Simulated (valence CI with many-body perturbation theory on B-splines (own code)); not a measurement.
**Cm⁸⁰⁺: key properties**

Computed by valence CI with perturbative core correlation (CI+MBPT): six valence electrons over a frozen Dirac-Fock core [Ne], radial functions for each j: 9 s, 9 p, 8 d, 6 f, 3 g, 1 h, with the one-electron correlation potential Σ1 (screened to all orders), the two-electron term Σ2, the three-electron term Σ3, Breit, model QED; selected single and double excitations, second order for the rest, scaled by the run's own slope (own B-spline code, finite nucleus).

No measured spectrum was set against this ion. As an estimate, large intervals hold to a few tenths of a per cent, small ones and those within an open d or f shell to about a per cent. Among the levels kept, up to 1200 cm⁻¹ of a level comes from second order outside the variational space, and about a tenth of that is noise between levels of different J, which matters for small intervals.

Levels are named by their leading jj configuration (3d3/2^4 stands for four electrons in 3d with j = 3/2), which in mixed levels can hold well under half, so a name can repeat and another be missing.

Rates and lifetimes use the calculated energies. Strong lines usually hold to 10 to 20 %, long lifetimes can be off by a factor of two.

(1) What is the ground level?

(2) Where does the other parity begin?

(3) What are the static dipole polarisabilities of the lowest levels?

(4) Name the longest-lived excited levels whose lifetime is computed, and their main decay.

(5) How well does LS coupling describe the low levels?

Answers

(1) (3s^2 3p1/2^2 3p3/2^2) J=2, composition 67 % 3s2.3p4 3P + 32 % 3s2.3p4 1D, g = 1.314.

(2) At (3s^2 3p1/2^2 3p3/2 3d3/2) J=2, 24.26 Ry.

(3) (3s^2 3p1/2^2 3p3/2^2) J=2 0.000846; (3s^2 3p1/2^2 3p3/2^2) J=0 0.000845 bohr³, of which the core gives 1.31e-05.

(4) (3s^2 3p1/2^2 3p3/2 3d3/2) J=0 at 25.23 Ry lives 457 ms, mostly by M2 to (3s^2 3p1/2^2 3p3/2^2) J=2; (3s^2 3p1/2^2 3p3/2^2) J=0 at 2.05 Ry lives 41.8 ms, mostly by E2 to (3s^2 3p1/2^2 3p3/2^2) J=2; (3s^2 3p1/2^2 3p3/2 3d5/2) J=4 at 44.23 Ry lives 9.94 ns, mostly by M1 to (3s^2 3p1/2^2 3p3/2 3d3/2) J=3.

(5) Among the lowest 20 levels the leading LS term, summed over configurations, holds 45 % on average. For single configurations the figures are 45 % in LS and 100 % in jj coupling. Terms mix most in the J = 2 level at 92.61 Ry, where the leading one holds 23 %.

Time and hardware: the calculation behind this took 6.9 min of wall time on one thread of Intel Xeon at 2.3 GHz. The host was shared, so the time is rough.
